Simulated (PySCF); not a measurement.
## Spin-rotation constants: `[H][Al]([H])([H])(<-[O](C)C)<-[O](C)C`, C$_{4}$H$_{15}$AlO$_{2}$

Geometry:
```json
{"atom": "Al1", "x (Å)": "-0.013", "y (Å)": "0.006", "z (Å)": "-0.002"}
{"atom": "O2", "x (Å)": "-0.449", "y (Å)": "0.061", "z (Å)": "1.869"}
{"atom": "C3", "x (Å)": "-1.431", "y (Å)": "-0.562", "z (Å)": "2.651"}
{"atom": "C4", "x (Å)": "0.410", "y (Å)": "0.898", "z (Å)": "2.593"}
{"atom": "H5", "x (Å)": "-2.017", "y (Å)": "-1.173", "z (Å)": "1.969"}
{"atom": "H6", "x (Å)": "-2.076", "y (Å)": "0.180", "z (Å)": "3.132"}
{"atom": "H7", "x (Å)": "-0.975", "y (Å)": "-1.196", "z (Å)": "3.419"}
{"atom": "H8", "x (Å)": "-0.145", "y (Å)": "1.714", "z (Å)": "3.067"}
{"atom": "H9", "x (Å)": "0.957", "y (Å)": "0.334", "z (Å)": "3.354"}
{"atom": "H10", "x (Å)": "1.109", "y (Å)": "1.305", "z (Å)": "1.864"}
{"atom": "O11", "x (Å)": "0.335", "y (Å)": "-0.019", "z (Å)": "-1.894"}
{"atom": "C12", "x (Å)": "0.647", "y (Å)": "-1.303", "z (Å)": "-2.359"}
{"atom": "C13", "x (Å)": "0.361", "y (Å)": "0.969", "z (Å)": "-2.888"}
{"atom": "H14", "x (Å)": "0.590", "y (Å)": "-1.954", "z (Å)": "-1.488"}
{"atom": "H15", "x (Å)": "1.658", "y (Å)": "-1.332", "z (Å)": "-2.777"}
{"atom": "H16", "x (Å)": "-0.073", "y (Å)": "-1.632", "z (Å)": "-3.115"}
{"atom": "H17", "x (Å)": "1.358", "y (Å)": "1.048", "z (Å)": "-3.334"}
{"atom": "H18", "x (Å)": "-0.370", "y (Å)": "0.752", "z (Å)": "-3.674"}
{"atom": "H19", "x (Å)": "0.104", "y (Å)": "1.903", "z (Å)": "-2.393"}
{"atom": "H20", "x (Å)": "1.466", "y (Å)": "-0.558", "z (Å)": "0.317"}
{"atom": "H21", "x (Å)": "-0.228", "y (Å)": "1.599", "z (Å)": "-0.116"}
{"atom": "H22", "x (Å)": "-1.220", "y (Å)": "-1.043", "z (Å)": "-0.197"}
```

Level of theory: GIAO KT2/def2-SVP magnetisability, rotational g tensor and spin-rotation constants, non-relativistic, gas phase in PySCF. Geometry: GFN2-xTB.

Give the nuclear spin-rotation constants along the inertial axes (H = +C I·J) beside the isotropic shieldings.

Rotational constants 4.7186, 0.8432, 0.7864 GHz. A star marks the isotopologue with that one atom substituted, in its own axes.
| atom | isotope | Caa (kHz) | Cbb (kHz) | Ccc (kHz) | mean (kHz) | σ (ppm) |
| --- | --- | --- | --- | --- | --- | --- |
| Al1 | 27Al | 2.485 | 0.352 | 0.363 | 1.067 | 496.5 |
| H5 | 1H | -0.278 | -0.009 | -0.058 | -0.115 | 27.3 |
| H6 | 1H | -0.284 | -0.062 | -0.027 | -0.124 | 28.6 |
| H7 | 1H | -0.271 | -0.072 | -0.020 | -0.121 | 28.6 |
| H8 | 1H | -0.286 | -0.053 | -0.036 | -0.125 | 28.7 |
| H9 | 1H | -0.273 | -0.082 | -0.011 | -0.122 | 28.7 |
| H10 | 1H | -0.006 | -0.041 | -0.070 | -0.039 | 27.0 |
| H14 | 1H | -0.003 | -0.041 | -0.070 | -0.038 | 27.0 |
| H15 | 1H | -0.277 | -0.082 | -0.011 | -0.123 | 28.7 |
| H16 | 1H | -0.283 | -0.053 | -0.037 | -0.124 | 28.7 |
| H17 | 1H | -0.276 | -0.072 | -0.019 | -0.122 | 28.6 |
| H18 | 1H | -0.279 | -0.062 | -0.028 | -0.123 | 28.6 |
| H19 | 1H | -0.281 | -0.009 | -0.058 | -0.116 | 27.3 |
| H20 | 1H | -0.297 | -0.058 | 0.021 | -0.111 | 27.4 |
| H21 | 1H | -0.289 | 0.004 | -0.041 | -0.108 | 27.5 |
| H22 | 1H | -0.289 | 0.004 | -0.041 | -0.108 | 27.5 |
| O2 | 17O* | -0.236 | -0.058 | -0.053 | -0.116 | 320.8 |
| C3 | 13C* | 0.865 | 0.145 | 0.160 | 0.390 | 137.7 |

For the geometry as given, no vibrational averaging.

The PySCF run behind this (22 atoms in its input) took 64 s (wall time) on one thread of Arm Neoverse N1, with a peak memory of 0.6 GiB. The host was shared, so the time is rough.
